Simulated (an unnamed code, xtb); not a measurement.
# Two isomers of C3H9FO2Si2

Structure X is `C[C@@H]1O[SiH2]OC[Si@H]1F`, a singlet and structure Y is `C=C[Si@H](F)O[SiH2]OC`, a singlet. Both are isolated molecules in the gas phase, relaxed with PBE-D3(BJ)/def2-SVP; each stands in its lowest conformer found.

Quicker runs give these differences E(Y) − E(X): GFN2-xTB −0.764 eV; HF/STO-3G +1.019 eV (at GFN2-xTB geometries); r2SCAN-D4/def2-SVP −1.006 eV (at GFN2-xTB geometries).

Problem. Estimate E(Y) − E(X) at the level CCSD(T)/def2-SVP + ΔMP2/def2-TZVPP.

Solution. Calculated at CCSD(T)/def2-SVP + ΔMP2/def2-TZVPP: E(Y) − E(X) = −1.299 eV, so structure Y lies lower.

Level by level:

| level | geometry | E(Y) − E(X) (eV) | departure from the last row (eV) | job, with rough time for the two |
| --- | --- | --- | --- | --- |
| GFN2-xTB | GFN2-xTB | −0.764 | +0.536 | optimisation |
| HF/STO-3G | GFN2-xTB | +1.019 | +2.318 | single point, 0.56 s |
| r2SCAN-D4/def2-SVP | GFN2-xTB | −1.006 | +0.293 | single point, 5.8 s |
| PBE-D3(BJ)/def2-SVP | PBE-D3(BJ)/def2-SVP | −0.855 | +0.444 | optimisation, 1.8 min |
| HF/def2-SVP | PBE-D3(BJ)/def2-SVP | −1.475 | −0.176 | part of the CCSD(T) run |
| MP2/def2-SVP | PBE-D3(BJ)/def2-SVP | −1.218 | +0.081 | part of the CCSD(T) run |
| CCSD(T)/def2-SVP | PBE-D3(BJ)/def2-SVP | −1.245 | +0.054 | single point |
| CCSD(T)/def2-SVP + ΔMP2/def2-TZVPP | PBE-D3(BJ)/def2-SVP | −1.299 |  | single point, 2.9 min |

As drawn, Y has 1 C=C, 1 O–Si in place of 1 C–C, 1 C–O, 1 C–Si. Structure X has a 6-membered ring, Y no ring.

HF/STO-3G puts the two in the other order. The largest departure from CCSD(T)/def2-SVP + ΔMP2/def2-TZVPP is that of HF/STO-3G, 2.318 eV. The last row adds to CCSD(T) the change of the MP2 difference between the two basis sets, here −0.054 eV.

With thermal terms from frequencies at re-optimised GFN2-xTB minima (ideal gas, soft modes damped towards free rotors, one conformer each, 298.15 K, 1 atm): on the last row, ΔE + ΔZPE = −1.368, ΔH = −1.318, ΔG = −1.455 eV.

The correlated steps freeze 16 core orbitals. Codes used: unnamed code, xtb 6.7.1; the last row on 4 threads of Arm Neoverse V1 on a shared host.

Wall-clock times with 17 atoms in the input: unnamed code (10 runs), 0.28 to 86 s each. They ran on 4 threads of Arm Neoverse V1. The times give a sense of scale. The machines were shared, and the unnamed code was a development build.
